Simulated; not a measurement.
Reactions of C₂H₇NOSi, SMILES `CC(O)=N[SiH3]`.

Calculated with an electronic-structure code (gas phase, PBE0-D4/def2-TZVP geometries, no zero-point term in ΔE). CCSD(T)/CBS adds triple-zeta CCSD(T) − MP2 to the extrapolated MP2 energy (def2 sets, frozen cores). This one scheme is used for every species. Double bonds are as drawn, so ΔE can hold a change between cis and trans. Elements past krypton have def2 core potentials. For In outer-core shells are correlated without core-valence functions, which leaves a few kJ/mol of doubt a bond. One conformer a species, not always the lowest.

Q: Order these by ΔE at CCSD(T)/CBS, lowest first. (Estimate.)
A. `C/C(O)=N\[SiH3]` + `OBS` → `OBS[SiH3]` + `CC(=N)O`
B. `C/C(O)=N\[SiH3]` + `CSS` → `CSS[SiH3]` + `CC(=N)O`
C. `C/C(O)=N\[SiH3]` + `[SH][In]([Cl])[Cl]` → `C[S][In]([Cl])[Cl]` + `O/C=N/[SiH3]`
D. `C/C(O)=N\[SiH3]` + `[SiH3]P` → `[SiH3]P[SiH3]` + `CC(=N)O`
E. `C/C(O)=N\[SiH3]` + SiH₄ → `C/C([SiH3])=N\[SiH3]` + H₂O
F. `C/C(O)=N\[SiH3]` + `C=C(O)C=N` → `C=C(C=N)OC` + `O/C=N/[SiH3]`
G. `C/C(O)=N\[SiH3]` + `FCF` → `FC(F)[SiH3]` + `CC(=N)O`
H. `C/C(O)=N\[SiH3]` + `CBC` → `CB(C)[SiH3]` + `CC(=N)O`

A: B (-3.6 kcal/mol), A (-1.7 kcal/mol), D (+3.6 kcal/mol), E (+6.8 kcal/mol), C (+8.9 kcal/mol), H (+15.0 kcal/mol), G (+18.8 kcal/mol), F (+24.1 kcal/mol).

Largest T1 diagnostic: 0.014, for `O/C=N/[SiH3]`.

Wall-clock times of runs on species here (3 to 14 atoms): PBE0-D4/def2-TZVP relaxation (20 runs), 0.8 s to 2.1 min each; PBE0-D4/def2-TZVP vibrational analysis (18 runs), 0.8 s to 3.8 min each. They ran on 2 to 4 threads of various AMD EPYC, Arm Neoverse and Intel Xeon processors (where recorded). Some hosts were shared, so the times are rough. The program was a development build.
